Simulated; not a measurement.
## Molecular dynamics of CH$_{4}$O$_{2}$Si

The input (input.yaml):

```yaml
crystal:
  periodic: [false, false, false]
  atoms:
    - { symbol: O, position_ang: [-1.258308, 1.170383, -0.650671] }
    - { symbol: Si, position_ang: [0.007531, 0.616604, 0.25244] }
    - { symbol: C, position_ang: [0.246429, -1.114304, 0.809305] }
    - { symbol: O, position_ang: [1.186218, -0.225543, -0.661145] }
    - { symbol: H, position_ang: [-1.675998, 0.567834, -1.278295] }
    - { symbol: H, position_ang: [0.446558, 1.778662, 1.042175] }
    - { symbol: H, position_ang: [-0.416852, -1.843818, 0.305933] }
    - { symbol: H, position_ang: [1.464421, -0.949819, 0.180267] }
basis:
  gaussian: { orbitals: def2-SVP }
hamiltonian:
  xc: b3lyp
md:
  timestep: 0.5
  n_steps: 200
  ensemble: nve
  temperature: 100.0
  initial_velocities: maxwell_boltzmann
  seed: 3892
```

Run as:

```bash
$ dft run input.yaml --threads 1 --pin off --max-ram 2048MiB --backend cpu --events-out ev --progress --plain --runs-dir out
```

It starts at the highest image of a converged band, a first-order saddle point between two minima.

Output, in part (one step line in 7, the closing report, with atoms numbered from 0):

```
md step     0: t =     0.00 fs  T =   100.0 K  F+E_penalty+E_count = -13065.31786781 eV  E_kin = 0.077556 eV  conserved = -13065.24031181 eV  (26 SCF iters)
md step     7: t =     3.50 fs  T =    73.3 K  F+E_penalty+E_count = -13065.29698423 eV  E_kin = 0.056857 eV  conserved = -13065.24012698 eV  (27 SCF iters)
md step    14: t =     7.00 fs  T =    59.9 K  F+E_penalty+E_count = -13065.28633140 eV  E_kin = 0.046429 eV  conserved = -13065.23990265 eV  (27 SCF iters)
md step    21: t =    10.50 fs  T =   187.5 K  F+E_penalty+E_count = -13065.38475300 eV  E_kin = 0.145451 eV  conserved = -13065.23930197 eV  (29 SCF iters)
md step    28: t =    14.00 fs  T =   995.4 K  F+E_penalty+E_count = -13066.01136968 eV  E_kin = 0.771961 eV  conserved = -13065.23940878 eV  (29 SCF iters)
md step    35: t =    17.50 fs  T =  2493.6 K  F+E_penalty+E_count = -13067.17840068 eV  E_kin = 1.933974 eV  conserved = -13065.24442650 eV  (26 SCF iters)
md step    42: t =    21.00 fs  T =  2244.4 K  F+E_penalty+E_count = -13066.98274302 eV  E_kin = 1.740699 eV  conserved = -13065.24204353 eV  (26 SCF iters)
md step    49: t =    24.50 fs  T =  1746.9 K  F+E_penalty+E_count = -13066.59574024 eV  E_kin = 1.354792 eV  conserved = -13065.24094808 eV  (30 SCF iters)
md step    56: t =    28.00 fs  T =  1667.7 K  F+E_penalty+E_count = -13066.53643991 eV  E_kin = 1.293410 eV  conserved = -13065.24302989 eV  (26 SCF iters)
md step    63: t =    31.50 fs  T =  1559.7 K  F+E_penalty+E_count = -13066.45314326 eV  E_kin = 1.209674 eV  conserved = -13065.24346945 eV  (27 SCF iters)
md step    70: t =    35.00 fs  T =  1453.7 K  F+E_penalty+E_count = -13066.36693506 eV  E_kin = 1.127403 eV  conserved = -13065.23953244 eV  (25 SCF iters)
md step    77: t =    38.50 fs  T =  2554.5 K  F+E_penalty+E_count = -13067.22438831 eV  E_kin = 1.981164 eV  conserved = -13065.24322390 eV  (26 SCF iters)
md step    84: t =    42.00 fs  T =  2715.0 K  F+E_penalty+E_count = -13067.34989535 eV  E_kin = 2.105610 eV  conserved = -13065.24428538 eV  (26 SCF iters)
md step    91: t =    45.50 fs  T =  1176.8 K  F+E_penalty+E_count = -13066.15204778 eV  E_kin = 0.912675 eV  conserved = -13065.23937309 eV  (26 SCF iters)
md step    98: t =    49.00 fs  T =  1197.3 K  F+E_penalty+E_count = -13066.16766097 eV  E_kin = 0.928573 eV  conserved = -13065.23908797 eV  (26 SCF iters)
md step   105: t =    52.50 fs  T =  2535.7 K  F+E_penalty+E_count = -13067.21106027 eV  E_kin = 1.966614 eV  conserved = -13065.24444646 eV  (26 SCF iters)
md step   112: t =    56.00 fs  T =  2244.7 K  F+E_penalty+E_count = -13066.98424955 eV  E_kin = 1.740876 eV  conserved = -13065.24337363 eV  (26 SCF iters)
md step   119: t =    59.50 fs  T =  1542.9 K  F+E_penalty+E_count = -13066.43929616 eV  E_kin = 1.196643 eV  conserved = -13065.24265273 eV  (26 SCF iters)
md step   126: t =    63.00 fs  T =   963.1 K  F+E_penalty+E_count = -13065.98695201 eV  E_kin = 0.746964 eV  conserved = -13065.23998793 eV  (27 SCF iters)
md step   133: t =    66.50 fs  T =  2120.4 K  F+E_penalty+E_count = -13066.89174778 eV  E_kin = 1.644481 eV  conserved = -13065.24726630 eV  (26 SCF iters)
md step   140: t =    70.00 fs  T =  2145.7 K  F+E_penalty+E_count = -13066.90460617 eV  E_kin = 1.664149 eV  conserved = -13065.24045735 eV  (26 SCF iters)
md step   147: t =    73.50 fs  T =  2930.5 K  F+E_penalty+E_count = -13067.52255205 eV  E_kin = 2.272768 eV  conserved = -13065.24978380 eV  (26 SCF iters)
md step   154: t =    77.00 fs  T =  1492.4 K  F+E_penalty+E_count = -13066.40041166 eV  E_kin = 1.157460 eV  conserved = -13065.24295122 eV  (27 SCF iters)
md step   161: t =    80.50 fs  T =   890.6 K  F+E_penalty+E_count = -13065.92958574 eV  E_kin = 0.690686 eV  conserved = -13065.23889937 eV  (27 SCF iters)
md step   168: t =    84.00 fs  T =  1855.2 K  F+E_penalty+E_count = -13066.68133612 eV  E_kin = 1.438799 eV  conserved = -13065.24253690 eV  (26 SCF iters)
md step   175: t =    87.50 fs  T =  2403.0 K  F+E_penalty+E_count = -13067.10371825 eV  E_kin = 1.863679 eV  conserved = -13065.24003964 eV  (25 SCF iters)
md step   182: t =    91.00 fs  T =  1781.3 K  F+E_penalty+E_count = -13066.62299054 eV  E_kin = 1.381495 eV  conserved = -13065.24149558 eV  (27 SCF iters)
md step   189: t =    94.50 fs  T =  1192.6 K  F+E_penalty+E_count = -13066.16469521 eV  E_kin = 0.924912 eV  conserved = -13065.23978324 eV  (30 SCF iters)
md step   196: t =    98.00 fs  T =  2199.4 K  F+E_penalty+E_count = -13066.94910701 eV  E_kin = 1.705735 eV  conserved = -13065.24337246 eV  (26 SCF iters)
md step   200: t =   100.00 fs  T =  2656.5 K  F+E_penalty+E_count = -13067.30190679 eV  E_kin = 2.060258 eV  conserved = -13065.24164922 eV  (26 SCF iters)
Total energy: -13067.30211459 eV, -480.2144953755 hartree
Atom 0 at    -1.378006     1.263768    -0.660996 Å, force     1.435355    -1.880479     1.185169 eV/Å
Atom 1 at     0.011328     0.625074     0.228136 Å, force    -1.284875     1.447471    -0.928377 eV/Å
Atom 2 at     0.473435    -1.076643     0.611125 Å, force    -3.251914     0.774702    -3.907606 eV/Å
Atom 3 at     1.190179    -0.325127    -0.536212 Å, force     0.179479     0.431328     1.305356 eV/Å
Atom 4 at    -2.029267     0.574510    -0.916685 Å, force     0.503843     0.509189    -0.002938 eV/Å
Atom 5 at     0.305356     1.793151     1.080599 Å, force     0.375826    -0.066387    -0.135434 eV/Å
Atom 6 at    -0.247389    -1.653965    -0.019284 Å, force     0.040485    -0.385646     0.733928 eV/Å
Atom 7 at     0.815711    -1.747186     1.324987 Å, force     2.001801    -0.830179     1.749901 eV/Å
Dipole moment:    -0.390494    -0.246364     0.261653 e Å
```

All steps were run. The conserved energy stayed within 1.2 meV per atom of its start (net change -0.17 meV per atom), so the integration is sound. The system heated up, since it started high on the potential surface and ran downhill. A run of 0.1 ps of so small a system gives no equilibrium averages. The orbitals stay closed-shell, which can raise the energy where a bond breaks towards radicals; this wasn't checked here.

The step under study would form O4–H8 and break C3–H8. These pairs go: O4–H8 1.14 → 2.37 Å, C3–H8 1.38 → 1.04 Å. In the last frame they stand as before the step (other bonds may differ from the relaxed reactants and products). Also joined: C3–O4 1.96 → 1.55 Å. It ends as one piece, CH4O2Si. Pairs count as bonded within 1.25 times the sum of covalent radii (0.12 Å more for H–H).

Last frame:

```xyz
8
Properties=species:S:1:pos:R:3
O -1.378 1.264 -0.661
Si 0.011 0.625 0.228
C 0.473 -1.077 0.611
O 1.190 -0.325 -0.536
H -2.029 0.575 -0.917
H 0.305 1.793 1.081
H -0.247 -1.654 -0.019
H 0.816 -1.747 1.325
```

The run took 8.1 min on 1 thread of Arm Neoverse V1, on a shared host, peak memory 0.14 GiB.
